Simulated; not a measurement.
Results of a calculation; reference values are marked as such.
Charge is removed step by step from the 5f5/2 level of Th3+, starting from [Rn] 5f(5/2: 1, 7/2: 0). Level of theory: Dirac Kohn-Sham, PBE, spin-unpolarised, spherical densities, finite nucleus; Fermi nuclear charge, rms radius 5.7848 fm (a radial shooting solver on a logarithmic mesh with Libxc functionals).

removed (e)  E - E(0) (eV)  eigenvalue (eV)  E minus straight line (eV)
0                    0.000          -22.824                       0.000
0.125                2.952          -24.413                      -0.723
0.25                 6.104          -26.029                      -1.246
0.375                9.461          -27.671                      -1.566
0.5                 13.023          -29.338                      -1.678
0.625               16.796          -31.029                      -1.581
0.75                20.782          -32.744                      -1.270
0.875               24.983          -34.481                      -0.744
1                   29.403          -36.240                       0.000

Removing the whole electron costs 29.403 eV by Delta-SCF, against 22.824 eV from minus the eigenvalue at the starting occupation. Slater's transition state (half an electron removed) gives 29.338 eV. Integrating minus the eigenvalue over the occupation (Janak's theorem) gives 29.403 eV. The mean slope of the eigenvalue, de/dn, is 13.4 eV per electron. Ionisation energy of Th3+ in the NIST Atomic Spectra Database: 28.65 eV (measured).

Beside tabulated values, note that spin-unpolarised runs miss the spin-polarisation part of the exchange energy of open shells.

Cost: 9 timed runs behind this took 0.23 to 0.25 s of wall time each (median 0.25 s), on one thread of Arm Neoverse N1. The hosts were shared with other jobs.
